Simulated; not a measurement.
`CCCC(C)(C)C` and `CC(C)(C)C[SiH3]` differ in one atom or group.

PBE0-D4/def2-TZVP geometries, multiplicity 1. Each molecule was computed in one conformer, which needn't be the lowest.

```
                                          property  `CCCC(C)(C)C`
           HOMO–LUMO gap (ωB97M-V/def2-TZVPP) / eV          13.30
             HOMO energy (ωB97M-V/def2-TZVPP) / eV         -10.86
              HOMO–LUMO gap (PBE0/def2-TZVPP) / eV           9.62
                HOMO energy (PBE0/def2-TZVPP) / eV          -8.58
size of the dipole moment (ωB97M-V/def2-TZVPP) / D           0.07
               LUMO energy (B3LYP/def2-TZVPP) / eV           0.72
```

Q: Give the same properties after the change, and the shifts. (Best estimate.)

A: the program gave:
```tsv
property	`CC(C)(C)C[SiH3]`	shift
HOMO–LUMO gap (ωB97M-V/def2-TZVPP) / eV	12.74	-0.56
HOMO energy (ωB97M-V/def2-TZVPP) / eV	-10.60	0.26
HOMO–LUMO gap (PBE0/def2-TZVPP) / eV	9.04	-0.58
HOMO energy (PBE0/def2-TZVPP) / eV	-8.37	0.21
size of the dipole moment (ωB97M-V/def2-TZVPP) / D	0.94	0.87
LUMO energy (B3LYP/def2-TZVPP) / eV	0.40	-0.32
```

With PBE0 the HOMO rises by 0.21 eV and the LUMO falls by 0.38 eV, so the gap narrows by about 0.59 eV. PBE moves the HOMO by 0.14 eV and ωB97M-V by 0.26 eV. Dipoles are sizes alone; their direction can turn.

B3LYP here is the variant with VWN-RPA as its local correlation; programs differ in this.

Positive LUMOs are unbound, so they and the gaps depend on the basis.

Wall-clock times of runs on species here (20 to 23 atoms): PBE0-D4/def2-TZVPP single point (2 runs), 2.4 to 4.3 s each; B97M-V/def2-TZVPP single point (2 runs), 3.1 to 7 s each; wB97M-V/def2-TZVPP single point (2 runs), 9 to 12 s each; PBE0-D4/def2-TZVP relaxation (2 runs), 9 to 15 s each. They ran on one NVIDIA H100 GPU, with 2 to 3 threads of AMD EPYC 7R13 (where recorded). Some hosts and some GPUs were shared with other jobs. The program was a development build.
